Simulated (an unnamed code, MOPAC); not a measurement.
Species: ZnH (charge +1, singlet). SMILES: [ZnH+]
Structure (B3LYP-D3(BJ)/def2-TZVP (unnamed code) minimum search):
```
Zn
H 1 1.5381
```
Charge +1, spin multiplicity 1.

Unscaled harmonic wavenumbers (cm⁻¹) in rising order, each level at its own minimum reached from this structure; the order of modes can differ between levels, and a negative number is imaginary. B3LYP-D3(BJ)/def2-TZVP (unnamed code): 1871.

AM1 (MOPAC): 1652. Zero-point energy 2.4 against 2.7 kcal/mol; where all levels lie over 400 cm⁻¹, the wavenumbers are on average 0.883 times those of B3LYP-D3(BJ)/def2-TZVP.

B3LYP/6-31G* with LANL2DZ past Ar (unnamed code): 1759. Zero-point energy 2.5 against 2.7 kcal/mol; where all levels lie over 400 cm⁻¹, the wavenumbers are on average 0.940 times those of B3LYP-D3(BJ)/def2-TZVP.
